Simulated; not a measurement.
Reactions of C$_{2}$H$_{9}$NOSi (`CN[SiH2]OC`).

Isolated molecules relaxed with PBE0-D4/def2-TZVP; ΔE leaves out vibrations. CBS: MP2 limit from def2 TZ/QZ plus the TZ coupled-cluster correction, frozen cores. This one scheme is used for every species. DFT in def2-TZVPP. Elements past krypton have def2 core potentials. For Ga, Mo outer-core shells are correlated without core-valence functions, which leaves a few kJ/mol of doubt a bond. Scalar relativity is left out up to krypton. Each species was taken in one conformer, which may not be the lowest.

```csv
reaction,CCSD(T)/CBS(def2) (kJ/mol)
`CN[SiH2]OC` + `CC(C)[NH][AlH][F]` → `CN[SiH](F)OC` + `CC(C)[NH][AlH2]`,26
`CN[SiH2]OC` → `NCOC[SiH3]`,?
`CN[SiH2]OC` + `[CH3][Ga]([NH2])[OH]` → `C[O][Ga]([CH3])[NH2]` + `CO[SiH2]N`,20
`CN[SiH2]OC` + `F[SiH2]N[SiH3]` → `CO[SiH2]N[SiH2]F` + `CN[SiH3]`,5
`CN[SiH2]OC` → `CN[SiH3]` + `C=O`,?
`CN[SiH2]OC` + NH₃ → `CN[SiH2]N` + CH₃OH,50
`CN[SiH2]OC` + `C=C(Cl)CC` → `CN[SiH](Cl)OC` + `C=CCC`,-163
`CN[SiH2]OC` + `[CH3][AlH][SiH2][AlH2]` → `CN[SiH2][AlH2]` + `CO[SiH2][AlH][CH3]`,?
`CN[SiH2]OC` + H₂O → `CN[SiH2]O` + CH₃OH,5
`CN[SiH2]OC` + `[O]=[Mo](=[O])([F])[F]` → `CN[SiH2]F` + `C[O][Mo](=[O])(=[O])[F]`,-45
```

(1) Fill in the missing values. (Estimate.)

Largest T1 diagnostic: 0.025, for `[O]=[Mo](=[O])([F])[F]`.

Results:

(1) Computed: `CN[SiH2]OC` → `NCOC[SiH3]`: +219.5 kJ/mol; `CN[SiH2]OC` → `CN[SiH3]` + `C=O`: +218.8 kJ/mol; `CN[SiH2]OC` + `[CH3][AlH][SiH2][AlH2]` → `CN[SiH2][AlH2]` + `CO[SiH2][AlH][CH3]`: +72.8 kJ/mol.

Wall times of runs on species here (3 to 15 atoms): PBE0-D4/def2-TZVPP single point (26 runs), 0.2 to 22 s each on 2 to 4 threads, plus one NVIDIA H100 GPU for 6 of the runs; PBE0-D4/def2-TZVP vibrational analysis (16 runs), 0.8 s to 4.3 min each on 2 to 4 threads, plus one NVIDIA H100 GPU for 2 of the runs. They ran on various AMD EPYC, Arm Neoverse and Intel Xeon processors (where recorded). Some hosts and some GPUs were shared, so the times are rough. The program was a development build.
